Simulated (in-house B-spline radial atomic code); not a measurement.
Fr. Computed with a B-spline radial atomic code. Model: non-relativistic spherical atom: semilocal Troullier-Martins pseudo-atom, one channel per l, against all electrons, high spin, G0W0 and RPA with empty states to l = 8, local potential for every l without a channel, a model core (radius 0 = none) keeps its share of the functional.

The core holds an angular momentum without a channel of its own, so the local potential lets valence electrons into it.

Without relativity these are model numbers for so heavy an element.

What the tables leave out is listed at the end.

The pseudopotential gives back the lowest level of each angular momentum of its own functional in the configuration it was made in; a second state of the same l is only approximately right. Exact exchange, RPA and GW see the smooth pseudo-orbitals and miss the exchange with the core, for which the functional's share stands in. The column with an uncorrelated core keeps all orbitals and exact exchange, and so separates missing core correlation from pseudisation. Only the three outermost levels and the lowest empty one were computed. RPA here is direct RPA, with no exchange kernel, and its energies carry an (l + 1/2)⁻⁴ tail. A hybrid on a potential with a model core restores only its own semilocal share of the core's exchange.

Command:
```bash
python run_psgw.py task.json out
```
Settings (lengths in bohr, energies in hartree):
```
Z                      87
electrons              87
configuration          [Rn] 7s1
generated_in           [Rn] 7s1
functional             pbe,pbe
core_shells            14
radius_factor          1.3
core_correction        True
ion_configuration      [Xe] 4f14 5d10 6s2 6p6
```

Time taken, with all properties: 110 s on 1 thread of Arm Neoverse N1, on a shared host.

Given: made with PBE; model core radius 1.611 bohr; local radius 2.722 bohr; mean-field start PBE0.

Valence shells of the generating configuration: 6p, 7s.

Channel: s 3.4, p 2.602, d 3.4 (radii in bohr).

Computed: largest level miss in the spin-unpolarised generating configuration 0 eV; valence RPA correlation energy all-electron orbitals -0.23347 hartree; valence RPA correlation energy pseudo -0.31637 hartree; all-electron RPA polarisability, core included 243 bohr³; ionisation by mean-field all-electron 3.5995 eV; ionisation by mean-field pseudo minus all 0.075 eV; ionisation by RPA all-electron 3.8962 eV.

```
          level  occupied  mean-field all-electron (eV)  mean-field pseudo minus all (eV)  G0W0 all-electron (eV)  G0W0 uncorrelated core minus all (eV)  G0W0 pseudo minus all (eV)  exchange self-energy all-electron (eV)  exchange self-energy pseudo (eV)
          7s up         1                       -2.4733                            -0.072                 -3.8426                                  0.053                      -0.149                                 -4.8108                           -4.6119
7s down (empty)         0                       -1.0004                            -0.062                -0.47448                                  0.055                      -0.098                                -0.87719                          -0.60512
```

(1) What is the pseudo-atom RPA polarisability?

(2) What is the ionisation by RPA pseudo minus all?

Results:

(1) 227.47 bohr³.

(2) 0.184 eV.

Among the listed levels the largest G0W0 shift of the pseudo-atom is -0.15 eV, for 7s up on the PBE0 start, while leaving the core uncorrelated moves that level by +0.05 eV. The rest, -0.20 eV, comes from pseudisation and the lost core exchange. Not in the tables (levels of low weight, unsolved or above zero; the highest and the empty levels are kept at any weight): on PBE, a start not tabulated, the G0W0 levels 7s up (pseudo minus all -0.08 eV, weights 0.50 and 0.58), 6p down (pseudo minus all +1.28 eV, weights 0.04 and 0.13), 6p up (pseudo minus all +1.65 eV, weights 0.03 and 0.12), 7s down (pseudo minus all -0.19 eV, weights 0.68 and 0.66); on PBE0 the G0W0 levels 6p down (pseudo minus all +1.39 eV, weights 0.54 and 0.05), 6p up (pseudo minus all +0.81 eV, weights 0.54 and 0.41); no Hartree-Fock pseudo-atom is run with a model core.
